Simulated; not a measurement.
```yaml
crystal:
  periodic: [false, false, false]
  atoms:
    - {symbol: C, position_ang: [-0.782033, 0.246341, 0.962150]}
    - {symbol: N, position_ang: [0.281122, 0.202199, 0.313259]}
    - {symbol: B, position_ang: [0.822916, -0.228131, -0.905428]}
    - {symbol: F, position_ang: [1.379791, -1.425148, -1.019313]}
    - {symbol: F, position_ang: [0.899614, 0.590565, -1.944552]}
    - {symbol: H, position_ang: [-1.734237, -0.151968, 0.589592]}
    - {symbol: H, position_ang: [-0.805872, 0.698141, 1.958693]}
basis:
  gaussian: {orbitals: def2-SVPD}
hamiltonian: {xc: {name: r2SCAN50}, dispersion: d4}
scf: {max_iter: 3}
```

```sh
$ dft run in.yaml --threads 2 --pin off --events-out ev --progress --plain --max-ram 4352MiB
```

Output, abridged:

```
Error: invalid value for `basis.gaussian`: such a run doesn't read scf.max_iter; remove what it names
```

Q: Something in this input is off. What?

A: The input holds a key that doesn't belong there. The input was rejected before any iteration.
